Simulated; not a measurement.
`F[SiH]([SiH3])P` + `C[O][Zn][OH]` → `C[O][Zn][O][SiH3]` + `F[SiH2]P`  (cleavage of the Si–Si bond)

Computed with an electronic-structure code on PBE0-D4/def2-TZVP structures; ΔE is electronic, products minus reactants. CBS: MP2 limit from def2 TZ/QZ plus the TZ coupled-cluster correction, frozen cores. DFT in def2-TZVPP. Scalar relativity is left out up to krypton. Each species was taken in one conformer, which may not be the lowest.

CCSD(T)/CBS gives -1.12 eV.

Q: Another level gave -1.22 eV. Which?
A. B2PLYP/def2-TZVPP
B. MP2/def2-TZVPP
C. r2SCANh-D4/def2-TZVPP
D. ωB97X-V/def2-TZVPP

A: B. MP2/def2-TZVPP -1.22, B2PLYP -1.18, ωB97X-V -1.10, r2SCANh-D4 -1.06 eV.

Largest T1 diagnostic among the species: 0.017.

Leaving LDA and LC-ωPBE aside and taking each functional with its dispersion term where it has one, the values, not all of them listed here, spread over 0.45 eV, from BHLYP-D4 to PBE-D4. From r2SCAN to r2SCAN0 (25 % exact exchange), in def2-TZVPP and without D4, ΔE moves by −0.07 eV. The D4 term adds +0.05 eV with B3LYP and +0.03 eV with PBE0; it sums over pairs of atoms, weighted by their polarisabilities, and B3LYP, whose exchange is more repulsive, gets the larger term.

B3LYP here is the variant with VWN-RPA as its local correlation; programs differ in this.

Wall times of runs on species here (7 to 11 atoms): PBE0-D4/def2-TZVPP single point (4 runs), 2.1 to 4.5 s each on 2 to 4 threads, plus one NVIDIA H100 GPU for one of the runs; CCSD(T)/def2-TZVPP single point (2 runs), 29 s to 7.1 min each on 2 threads. They ran on various AMD EPYC and Arm Neoverse processors. The hosts and some GPUs were shared with other jobs. The program was a development build.
